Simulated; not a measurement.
The gradient vanishes at this geometry of C3H2Si.

```xyz
6

Si    -0.5111    -1.4584     0.8475
C     -0.3299     0.0962    -0.3533
C      0.7698    -0.2231     0.8231
C      1.2437     0.8577     0.2730
H     -0.1036    -0.1482    -1.3852
H     -1.0687     0.8759    -0.2051
```
Charge 0, spin multiplicity 1.

Problem. Minimum or saddle, according to frozen-core MP2/def2-TZVP, restricted?

Solution. Minimum. Modes (cm⁻¹): 153, 316, 451, 682, 831, 834, 991, 1047, 1468, 1716, 3138, 3245. Another start of this set ends 6.43 kcal/mol lower at this level (C1=C2[SiH]=C12; Cs).
